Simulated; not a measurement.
The gradient vanishes at this geometry of Cu2H2.

```xyz
4

Cu     0.0928     0.0000    -1.1679
Cu    -0.0928     0.0000     1.1679
H     -1.2535     0.0000    -1.8023
H      1.2535     0.0000     1.8023
```
Charge 0, spin multiplicity 1.

Is this stationary point a minimum or a saddle point for PBE/def2-TZVP, restricted? Give the evidence from the Hessian.

First-order saddle, 177i cm⁻¹. Modes (cm⁻¹): 177i, 196, 269, 290, 1854, 1872. The lowest imaginary mode moves mainly H4, H3. Stepping along it and relaxing lowers the energy by 10.6 kcal/mol: the atoms rearrange to a network that is planar, 4 bonds (1 Cu with 2 neighbours, 1 Cu with 3 neighbours, 1 H with 2 neighbours), and the point group is then Cs (minimum).
